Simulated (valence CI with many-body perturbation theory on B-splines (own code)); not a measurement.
# Forbidden lines of Ds7+

Level of theory: valence CI with perturbative core correlation (CI+MBPT): three valence electrons over a frozen Dirac-Fock core [Rn] 5f14, radial functions for each j: 9 s, 9 p, 10 d, 8 f, 5 g, 3 h, 1 i, with the one-electron correlation potential Σ1 (screened to all orders), the two-electron term Σ2, the three-electron term Σ3, Breit, model QED; selected single and double excitations, second order for the rest, scaled by the run's own slope (own B-spline code, finite nucleus).

No measured spectrum was set against this ion. As an estimate, terms of the open shell hold to 2 to 4 % of their energy, and close levels can change places; different configurations can be misplaced against each other by 1,000 to 8,000 cm⁻¹. Core correlation moves these levels by up to 17000 cm⁻¹, and in measured spectra 5 to 20 % of such shifts remained as error; rates that hang on mixing are uncertain with them. The list stops below the first excitations out of the core. The start configuration was taken from a lighter ion of the sequence.

Lines 51 to 100 of 120 in falling wavelength, among levels below 278080 cm⁻¹, chosen from the decays that carry over 1 % of a level's rate. Wavelengths and rates use the calculated energies, so an error of 2000 cm⁻¹ moves a line at 2479 Å by 5 % and its rate by three times that or more. Electric multipoles are in the length gauge, E1 and E2 with the static RPA response of the core. Weak lines are less certain than strong ones. Lines between different terms over intervals too small for the method are left out, as are lines whose strength nearly cancels.

Levels are named by their leading jj configuration (3d3/2^4 stands for four electrons in 3d with j = 3/2), which in mixed levels can hold well under half, so a name can repeat and another be missing. Letters in brackets count levels of one name in rising energy.

```csv
λ vac (Å),Upper,Lower,Type,A (s⁻¹),Branch %
2479,(6d3/2 6d5/2^2) J=7/2 [b],(6d3/2^2 6d5/2) J=9/2,E2,7.64e+00,3.0
2458,(6d5/2^3) J=5/2,(6d3/2 6d5/2^2) J=5/2 [a],M1,2.94e+02,20.5
2387,(6d3/2 6d5/2^2) J=7/2 [b],(6d3/2^2 6d5/2) J=7/2,M1,8.41e+01,33.2
2257,(6d3/2 6d5/2^2) J=5/2 [a],(6d3/2^2 6d5/2) J=5/2 [a],M1,4.00e+01,9.3
2146,(6d3/2 6d5/2 7s) J=7/2 [a],(6d3/2 6d5/2^2) J=5/2 [b],M1,5.52e+01,2.7
2142,(6d5/2^3) J=3/2,(6d3/2 6d5/2^2) J=7/2 [a],E2,1.20e+01,1.3
2132,(6d3/2 6d5/2^2) J=5/2 [b],(6d3/2^2 6d5/2) J=5/2 [a],M1,1.80e+01,6.1
2127,(6d5/2^3) J=5/2,(6d3/2 6d5/2^2) J=3/2 [a],M1,4.00e+02,27.9
2039,(6d3/2^2 6d5/2) J=5/2 [b],(6d3/2^3) J=3/2,M1,3.92e+01,35.2
2039,(6d3/2^2 6d5/2) J=5/2 [b],(6d3/2^3) J=3/2,E2,3.82e+00,3.4
1998,(6d3/2 6d5/2^2) J=7/2 [b],(6d3/2^2 6d5/2) J=5/2 [a],M1,2.65e+01,10.5
1998,(6d3/2 6d5/2^2) J=7/2 [b],(6d3/2^2 6d5/2) J=5/2 [a],E2,3.18e+00,1.3
1939,(6d5/2^3) J=3/2,(6d3/2^2 6d5/2) J=5/2 [b],M1,1.81e+01,2.0
1920,(6d3/2 6d5/2^2) J=3/2 [b],(6d3/2^2 6d5/2) J=1/2,M1,7.47e+00,1.1
1883,(6d3/2 6d5/2^2) J=3/2 [b],(6d3/2^2 6d5/2) J=7/2,E2,1.32e+01,1.9
1860,(6d5/2^3) J=5/2,(6d3/2 6d5/2^2) J=7/2 [a],M1,1.82e+02,12.7
1825,(6d3/2 6d5/2 7s) J=5/2 [a],(6d3/2 6d5/2^2) J=5/2 [a],E2,2.60e+01,1.0
1790,(6d3/2 6d5/2^2) J=3/2 [b],(6d3/2^2 6d5/2) J=3/2,M1,7.20e+01,10.4
1790,(6d3/2 6d5/2^2) J=3/2 [b],(6d3/2^2 6d5/2) J=3/2,E2,1.24e+01,1.8
1785,(6d3/2^2 7s) J=3/2,(6d3/2^2 6d5/2) J=1/2,E2,3.16e+01,3.2
1768,(6d5/2^3) J=9/2,(6d3/2^2 6d5/2) J=7/2,M1,1.16e+01,1.3
1752,(6d3/2^2 7s) J=3/2,(6d3/2^2 6d5/2) J=7/2,E2,5.95e+01,6.0
1705,(6d5/2^3) J=5/2,(6d3/2^2 6d5/2) J=5/2 [b],M1,5.65e+01,3.9
1702,(6d3/2 6d5/2 7s) J=3/2 [a],(6d3/2 6d5/2^2) J=5/2 [a],E2,1.04e+02,4.0
1699,(6d3/2 6d5/2 7s) J=7/2 [a],(6d3/2 6d5/2^2) J=9/2,E2,8.50e+01,4.1
1671,(6d3/2^2 7s) J=3/2,(6d3/2^2 6d5/2) J=3/2,E2,8.49e+01,8.5
1671,(6d3/2^2 7s) J=3/2,(6d3/2^2 6d5/2) J=3/2,M1,2.14e+01,2.2
1671,(6d3/2^2 7s) J=1/2,(6d3/2^2 6d5/2) J=5/2 [b],E2,2.39e+02,8.8
1647,(6d3/2 6d5/2^2) J=3/2 [a],(6d3/2^3) J=3/2,M1,1.29e+01,1.4
1636,(6d3/2 6d5/2 7s) J=5/2 [a],(6d3/2 6d5/2^2) J=3/2 [a],E2,3.67e+01,1.4
1632,(6d3/2 6d5/2^2) J=3/2 [b],(6d3/2^2 6d5/2) J=5/2 [a],M1,1.33e+02,19.1
1620,(6d3/2^2 7s) J=5/2,(6d3/2^2 6d5/2) J=9/2,E2,1.94e+02,11.7
1605,(6d3/2 6d5/2 7s) J=7/2 [a],(6d3/2 6d5/2^2) J=7/2 [a],E2,7.57e+01,3.7
1580,(6d3/2^2 7s) J=5/2,(6d3/2^2 6d5/2) J=7/2,E2,1.33e+02,8.0
1580,(6d3/2^2 7s) J=5/2,(6d3/2^2 6d5/2) J=7/2,M1,2.47e+01,1.5
1547,(6d3/2 6d5/2 7s) J=3/2 [a],(6d3/2 6d5/2^2) J=1/2,E2,2.95e+01,1.1
1537,(6d3/2 6d5/2 7s) J=3/2 [a],(6d3/2 6d5/2^2) J=3/2 [a],E2,3.61e+01,1.4
1533,(6d3/2^2 7s) J=3/2,(6d3/2^2 6d5/2) J=5/2 [a],E2,2.08e+02,20.9
1533,(6d3/2^2 7s) J=3/2,(6d3/2^2 6d5/2) J=5/2 [a],M1,3.25e+01,3.3
1514,(6d3/2^2 7s) J=5/2,(6d3/2^2 6d5/2) J=3/2,E2,2.30e+01,1.4
1492,(6d3/2 6d5/2^2) J=5/2 [a],(6d3/2^3) J=3/2,M1,1.40e+01,3.3
1488,(6d3/2 6d5/2 7s) J=7/2 [a],(6d3/2^2 6d5/2) J=5/2 [b],E2,2.54e+01,1.2
1473,(6d3/2 6d5/2 7s) J=5/2 [a],(6d3/2 6d5/2^2) J=7/2 [a],E2,2.47e+02,9.7
1455,(6d5/2^3) J=3/2,(6d3/2^2 6d5/2) J=1/2,E2,1.00e+01,1.1
1436,(6d3/2 6d5/2^2) J=5/2 [b],(6d3/2^3) J=3/2,E2,4.01e+01,13.5
1400,(6d3/2^2 7s) J=5/2,(6d3/2^2 6d5/2) J=5/2 [a],E2,1.59e+02,9.6
1379,(6d5/2^3) J=3/2,(6d3/2^2 6d5/2) J=3/2,M1,1.11e+01,1.3
1374,(6d3/2 6d5/2 7s) J=5/2 [a],(6d3/2^2 6d5/2) J=5/2 [b],E2,4.49e+01,1.8
1329,(6d5/2^3) J=5/2,(6d3/2^2 6d5/2) J=9/2,E2,2.23e+01,1.6
1303,(6d3/2 6d5/2 7s) J=3/2 [a],(6d3/2^2 6d5/2) J=5/2 [b],E2,2.36e+02,9.0
```

Timing: the calculation behind this took 3 min (wall time) on one thread of Intel Xeon at 2.3 GHz. The host was shared with other jobs, which can slow a run.
